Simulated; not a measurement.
Reactions of CH5FN2Si (`NC1(F)N[SiH2]1`).

Computed with an electronic-structure code on PBE0-D4/def2-TZVP structures; ΔE is electronic, products minus reactants. CCSD(T)/CBS adds triple-zeta CCSD(T) − MP2 to the extrapolated MP2 energy (def2 sets, frozen cores). This one scheme is used for every species, atoms too. For atomizations the MP2-based limit and the directly extrapolated one differ by several kJ/mol either way, and by 10 to 25 for some Ge, Se and Sn compounds, so smaller differences from it don't rank the levels. No spin–orbit coupling; open shells (•) take unrestricted orbitals. Spin–orbit coupling would lower the free atoms: a little for C, F, Si. One conformer a species, not always the lowest.

Order these by ΔE at CCSD(T)/CBS, lowest first. (An estimate is asked.)
A. `NC1(F)N[SiH2]1` + H₂O → `OC1(F)N[SiH2]1` + NH₃
B. `NC1(F)N[SiH2]1` + H₂ → `NC1N[SiH2]1` + H–F
C. `NC1(F)N[SiH2]1` + NH₃ → `NC1(N)N[SiH2]1` + H–F
D. `NC1(F)N[SiH2]1` + H₂ → `FC1N[SiH2]1` + NH₃
E. `NC1(F)N[SiH2]1` → `N=C[SiH](N)F`
F. `NC1(F)N[SiH2]1` → C• + F• + 5 H• + 2 N• + Si•

E (-320.9 kJ/mol), B (-67.7 kJ/mol), D (-54.4 kJ/mol), C (+2.5 kJ/mol), A (+14.4 kJ/mol), F (+3476.1 kJ/mol).

Largest T1 diagnostic: 0.013, for `OC1(F)N[SiH2]1`.

Wall-clock times of runs on species here (2 to 12 atoms): PBE0-D4/def2-TZVP relaxation (10 runs), 0.15 to 73 s each; PBE0-D4/def2-TZVP vibrational analysis (10 runs), 0.15 s to 3.1 min each. They ran on 2 to 4 threads of various AMD EPYC, Arm Neoverse and Intel Xeon processors (where recorded). Some hosts were shared with other jobs. The program was a development build.
